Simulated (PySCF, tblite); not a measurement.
Calculations on `C[C](C[SiH2]F)[SiH2]F` [radical], in the order of a workflow; each names the level of the geometry that it ran on. Settings lines and outputs come from a driver script.

C3H9F2Si2 (doublet state).
Bonds: C1–C2, C2–C3, C3–Si4, Si4–F5, C2–Si6, Si6–F7. Hydrogens: H8, H9, H10 on C1; H11, H12 on C3; H13, H14 on Si4; H15, H16 on Si6.

Step 1: GFN2-xTB geometry optimisation, gas phase (tblite 0.8.0) (from a force-field or distance-geometry start)
```json
{"job": {"kind": "relax", "xc": "GFN2-xTB", "basis": "xTB"}, "charge": 0, "multiplicity": 2}
```
```
step      E/eV     max force
  0    -653.14205    1.275
  1    -653.19500    0.459
  2    -653.21563    0.335
...
 81    -653.30266    0.023
 82    -653.30273    0.027
 83    -653.30279    0.023
 84    -653.30284    0.014
 85    -653.30286    0.008
```

Energy lowered by 3.7 kcal/mol over 85 steps; largest atomic force 0.008 eV/Å at the end. «max force» is the largest atomic force in eV/Å.

Step 2: GFN2-xTB harmonic vibrations, gas phase (tblite 0.8.0) (on the GFN2-xTB geometry)
```json
{"job": {"kind": "ir", "xc": "GFN2-xTB", "basis": "xTB"}, "charge": 0, "multiplicity": 2}
```
```
(table of modes left out)
```

42 modes from 29 to 3038 cm⁻¹ (unscaled, harmonic); zero-point energy 67.4 kcal/mol; all wavenumbers are real at this level.

Step 3: UKS B3LYP, pcH-1 on C F H Si, non-relativistic, mean-field spin-orbit, GIAO (PySCF 2.14.0) (on the GFN2-xTB geometry)
```json
{"job": {"kind": "epr", "basis": "pcH-1"}, "charge": 0, "multiplicity": 2}
```
```
...
E = -898.52627316 Eh   <S^2> = 0.7537 (exact 0.7500)
g shifts (ppm)      1          2          3
  rmc          -136       -136       -136
  gc             -2         18         14
  oz_so        -130        361       1030
  total        -267        243        908
hyperfine (MHz)  atom isotope    a_iso     a_fc   dipolar eigenvalues
    0   13C     -29.59     -29.60     -2.26      0.54      1.72
    1   13C      76.09      76.21    -71.31    -70.50    141.80
    2   13C     -24.99     -25.00     -4.15      0.04      4.11
    3  29Si    -124.54    -124.67    -18.06      8.42      9.65
    4   19F       1.82       1.75     -7.17     -5.25     12.43
    5  29Si      52.10      52.16     -1.52     -1.22      2.74
    6   19F      -4.42      -4.38     -3.06      1.19      1.87
    7    1H     101.73     101.73     -4.52     -3.62      8.14
    8    1H       1.91       1.91     -4.44     -3.47      7.91
    9    1H      99.65      99.65     -4.72     -3.12      7.84
   10    1H      44.82      44.82     -4.50     -3.42      7.92
   11    1H      42.11      42.11     -4.03     -3.15      7.18
   12    1H      28.05      28.05     -1.84     -1.06      2.90
   13    1H      -1.76      -1.76     -2.66     -1.49      4.15
   14    1H      52.01      52.01     -3.29     -1.74      5.03
...
```

⟨S²⟩ 0.754; g_iso 2.0026. rmc, gc and oz_so are the mass-correction, gauge-correction and orbital-Zeeman/spin–orbit parts of the g shift along its three principal axes; a_iso is the isotropic hyperfine coupling and a_fc its Fermi-contact part. The log counts atoms from 0, this text from 1.

**Question.** CPU time on one thread of an AMD EPYC 7B13 (shared host)?

**Answer.** Step 3: 70 s.

Geometry of the electronic-property runs (GFN2-xTB):
```
atom  x, y, z in Å
C1    -0.4396   -0.9433    1.6265
C2    -0.2117    0.1987    0.6994
C3     1.1325    0.3054    0.0927
Si4    1.2284   -0.6879   -1.5473
F5     0.8175   -2.2094   -1.1921
Si6   -1.5630    1.3867    0.2904
F7    -0.9299    2.4304   -0.7740
H8     0.2151   -0.8728    2.5003
H9    -1.4696   -0.9772    1.9728
H10   -0.2045   -1.8909    1.1368
H11    1.3714    1.3419   -0.1422
H12    1.8972   -0.0805    0.7722
H13    2.5998   -0.7886   -2.0265
H14    0.2414   -0.2569   -2.5190
H15   -1.9782    2.2319    1.4099
H16   -2.7144    0.8214   -0.4122
```

 (This holds for the electronic-property runs.)

One conformer stands for the species.
